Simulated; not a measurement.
CH3F2NSi (`C=N[SiH](F)F`). The species carries charge 0 and has multiplicity 1.

```xyz
8

C     1.279   -0.248    0.805
N     0.021   -0.231    0.806
Si   -1.015    0.191   -0.489
F    -0.224    0.532   -1.826
F    -1.928   -1.060   -0.809
H     1.826   -0.527    1.712
H     1.899    0.005   -0.068
H    -1.858    1.338   -0.132
```

(1) What are the harmonic wavenumbers in cm⁻¹ at PBE0-D4/def2-TZVP (finite differences of forces, unscaled)? (Estimate.)

(2) Is this a minimum?

(3) Give the ideal-gas thermochemistry at 298.15 K and 1 bar (rigid rotor, harmonic oscillator; point group C1, symmetry number 1).

(4) And at 400, 500, 600, 800 and 1000 K?

(5) Rotational constants (cm⁻¹)?

## Answers

(1) Computed: 101, 139, 291, 326, 401, 550, 739, 831, 837, 917, 965, 1146, 1225, 1527, 1777, 2318, 3001, 3085.

(2) Yes, all 18 modes are real.

(3) Zero-point energy 120.7 kJ/mol; H(298) − E = 138.7 kJ/mol; entropy 323.3 J/(mol·K), of which translation 165.7, rotation 109.6, vibration 48.0; G(298) − E = 42.3 kJ/mol.

(4) 
```csv
T (K),H − E (kJ/mol),S (J/mol/K),G − E (kJ/mol)
400,148.5,351.5,7.9
500,159.5,376.0,-28.5
600,171.6,398.1,-67.2
800,198.3,436.4,-150.8
1000,227.4,468.8,-241.4
```

(5) 0.2164, 0.1101, 0.08301.

Wall times of runs on this molecule (8 atoms): PBE0-D4/def2-TZVP relaxation, 40 s; PBE0-D4/def2-TZVP vibrational analysis, 2.3 min. They ran on 2 threads of Arm Neoverse V1. The hosts were shared, so the times are rough. The program was a development build.
